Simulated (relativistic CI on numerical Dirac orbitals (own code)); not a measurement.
Calculated at this level of theory: Dirac-Coulomb-Breit CI, orbitals from a KLI potential per configuration, model QED (radiative potential, 1s self-energy scaled to tabulated hydrogen-like ionisation energies), unscaled Slater integrals (own radial code, finite nucleus).

Configuration list (outside the closed core [Ar] 3d10): 4s2 4p6 4d6, 4s2 4p6 4d5 4f, 4s2 4p5 4d7, 4s2 4p5 4d6 4f, 4s 4p6 4d7, 4s 4p6 4d6 4f, 4s2 4p6 4d5 5s, 4s2 4p6 4d4 4f 5s, 4s2 4p6 4d5 5d, 4s2 4p6 4d5 6s, 4s 4p6 4d6 5s, 4p6 4d8, 4p5 4d9, 4p5 4d8 4f, 4s2 4p6 4d4 5s2, 4s2 4p6 4d3 4f 5s2, 4s2 4p5 4d4 4f 5s2, 4s 4p6 4d4 4f 5s2. Double excitations out of closed p, d and f shells are left out; levels of such configurations are missing from the list, as are those of other unlisted configurations, and high levels can miss mixing partners.

At this charge energies of transitions that change n are usually good to better than 1 %, and those within a shell (Δn = 0) to a few per cent.

Outline of the computed level scheme of Ds LXIX. Lowest level of each configuration: 4s2 4p6 4d6 3F_4 at 0.000 eV; 4s2 4p6 4d5 4f 3H°_4 at 362.027 eV.

Some strong electric-dipole decays among the lowest 45 levels: 4s2 4p6 4d5 4f 3G°_5 → 4s2 4p6 4d6 3F_4 (6.5e+11 s⁻¹); 4s2 4p6 4d5 4f 3F°_3 → 4s2 4p6 4d6 3P_2 (4.3e+11 s⁻¹); 4s2 4p6 4d5 4f 3D°_1 → 4s2 4p6 4d6 3P_0 (3.4e+11 s⁻¹); 4s2 4p6 4d5 4f 3D°_2 → 4s2 4p6 4d6 3P_2 (2.0e+11 s⁻¹); 4s2 4p6 4d5 4f 3D°_1 → 4s2 4p6 4d6 3P_2 (1.5e+11 s⁻¹); 4s2 4p6 4d5 4f 3F°_4 → 4s2 4p6 4d6 3F_4 (1.3e+11 s⁻¹); 4s2 4p6 4d5 4f 3F°_3 → 4s2 4p6 4d6 3F_4 (5.0e+10 s⁻¹); 4s2 4p6 4d5 4f 3H°_4 → 4s2 4p6 4d6 3F_4 (1.8e+10 s⁻¹).

LS names give the leading component of a level, which can be under half, so a name can repeat, a term be missing and a line seem to break the LS rules.

Cost: the calculation behind this took 13 s on one thread of Intel Xeon Platinum 8375C (Ice Lake). The host was shared, so the time is rough.
